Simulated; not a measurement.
Consider the hydrogenolysis of a C–Cl bond: `BSC(=C)Cl` + H₂ → `BSC=C` + HCl.

Calculated with an electronic-structure code (gas phase, PBE0-D4/def2-TZVP geometries, no zero-point term in ΔE). CBS: MP2 limit from def2 TZ/QZ plus the TZ coupled-cluster correction, frozen cores. This one scheme is used for every species. Functionals use def2-TZVPP. One conformer a species, not always the lowest.

Task: Is it downhill or uphill in electronic energy at CCSD(T)/CBS, and by how much? (Estimate.)

Result: Computed: Downhill: ΔE = -89.6 kJ/mol.

Task: What do these levels give: PBE0-D4, r2SCAN0-D4, BHLYP-D4, BLYP, r2SCAN, BHLYP? (Estimate.)

Result: Computed: PBE0-D4 -86.2, r2SCAN0-D4 -89.4, BHLYP-D4 -96.2, BLYP -91.1, r2SCAN -83.6, BHLYP -105.5 kJ/mol.

Largest T1 diagnostic among the species: 0.014.

Leaving LDA and LC-ωPBE aside and taking each functional with its dispersion term where it has one, the values, not all of them listed here, spread over 25.0 kJ/mol, from BHLYP-D4 to revPBE-D4. LDA lies +8.9 kJ/mol from PBE without D4. In def2-TZVPP, CCSD(T) changes the Hartree–Fock value by +28.5 kJ/mol (the triples alone add +7.9 kJ/mol) and MP2 changes it by +37.6 kJ/mol.

Wall times of runs on species here (2 to 9 atoms): revPBE-D4/def2-TZVPP single point (4 runs), 0.1 to 1.8 s each; PBE0-D4/def2-TZVP vibrational analysis (4 runs), 0.15 s to 1.8 min each. They ran on 2 to 4 threads of AMD EPYC 7B13 (where recorded). Some hosts were shared, and the program was a development build.
